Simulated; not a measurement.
Reactions of CH$_{5}$GaO$_{2}$S, SMILES `C[O][Ga]([OH])[SH]`.

Program: an electronic-structure code. Geometries: PBE0-D4/def2-TZVP. ΔE: electronic, gas phase. CBS: MP2 limit from def2 TZ/QZ plus the TZ coupled-cluster correction, frozen cores. This one scheme is used for every species. Functionals use def2-TZVPP. B3LYP here is the variant with VWN-RPA as its local correlation; programs differ in this. For Ga, Mg outer-core shells are correlated without core-valence functions, which leaves a few kJ/mol of doubt a bond. Scalar relativity is left out up to krypton. One conformer a species, not always the lowest.

| reaction | r2SCAN-D4 (kJ/mol) | B3LYP-D4 (kJ/mol) | CCSD(T)/CBS(def2) (kJ/mol) |
| --- | --- | --- | --- |
| `C[O][Ga]([OH])[SH]` + `[SiH3][SiH2]S` → `C[O][Ga]([SH])[SH]` + `O[SiH2][SiH3]` | -56 | -59 | -56 |
| `C[O][Ga]([OH])[SH]` + `C=CC(O)=S` → `[OH][Ga]([OH])[SH]` + `C=CC(=S)OC` | -18 | -17 | -20 |
| `C[O][Ga]([OH])[SH]` + `BO[SiH3]` → `C[O][GaH][OH]` + `[SiH3]OBS` | 2 | 5 | 10 |
| `C[O][Ga]([OH])[SH]` + `[CH3][Al]([NH2])[Cl]` → `C[NH][Al]([CH3])[Cl]` + `[OH][Ga]([OH])[SH]` | -14 | -13 | -17 |
| `C[O][Ga]([OH])[SH]` + `[OH][GaH][OH]` → `C[O][Ga]([OH])[OH]` + `[OH][GaH][SH]` | 6 | 7 | 6 |
| `C[O][Ga]([OH])[SH]` + NH₃ → `C[O][Ga]([NH2])[OH]` + H₂S | 63 | 60 | 56 |
| `C[O][Ga]([OH])[SH]` + H–F → `C[O][Ga]([OH])[F]` + H₂S | 10 | 10 | 17 |
| `C[O][Ga]([OH])[SH]` + `[OH][Mg][F]` → `C[O][Mg][F]` + `[OH][Ga]([OH])[SH]` | -2 | -1 | -2 |
| `C[O][Ga]([OH])[SH]` + `N[SiH]1BCC1` → `C[O][Ga]([NH2])[OH]` + `S[SiH]1BCC1` | 48 | 47 | 41 |
| `C[O][Ga]([OH])[SH]` + `C[O][Zn][O][SiH3]` → `C[O][Ga]([SH])[O]C` + `[OH][Zn][O][SiH3]` | -4 | -5 | -6 |

Largest T1 diagnostic: 0.018, for `C=CC(O)=S`.

Wall-clock times of runs on species here (2 to 13 atoms): PBE0-D4/def2-TZVPP single point (27 runs), 0.15 to 7 s each on 2 to 4 threads, plus one NVIDIA H100 GPU for 2 of the runs; PBE0-D4/def2-TZVP vibrational analysis (21 runs), 1.2 s to 3.4 min each on 2 to 4 threads, plus one NVIDIA H100 GPU for 2 of the runs. They ran on various AMD EPYC, Arm Neoverse and Intel Xeon processors (where recorded). Some hosts and some GPUs were shared, and the program was a development build.
